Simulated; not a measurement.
Values are calculated unless marked as measured or tabulated.
Species: Mg I. Configuration: [Ne] 3s2.

Code: a radial shooting solver on a logarithmic mesh with Libxc functionals. Model: non-relativistic Kohn-Sham, LDA (Slater exchange, Perdew-Wang correlation), spin-polarised, spherical densities, point nucleus.

Energy parts (eV):
total: -5418.747
kinetic: 5402.544
electron-nucleus: -13004.200
Hartree: 2603.345
exchange-correlation: -420.436

Orbitals (lengths in bohr, moments of r in powers of bohr):
orbital  occ.  eigenvalue (eV)     <r^4>     <r>
1s          2        -1250.988  0.001404  0.1314
2s          2         -79.0069    0.6810  0.7026
2p          6         -46.7677    0.9067  0.6911
3s          2          -4.7747     237.9   3.136

The highest occupied level is 3s at -4.775 eV. Virial ratio -V/T = 2.00300. The density falls to 0.001 e/bohr^3 at r = 4.52 bohr. The electron density at the nucleus is 1086 e/bohr^3.

Time and hardware: the calculation behind this took 0.11 s on one thread (processor not recorded).
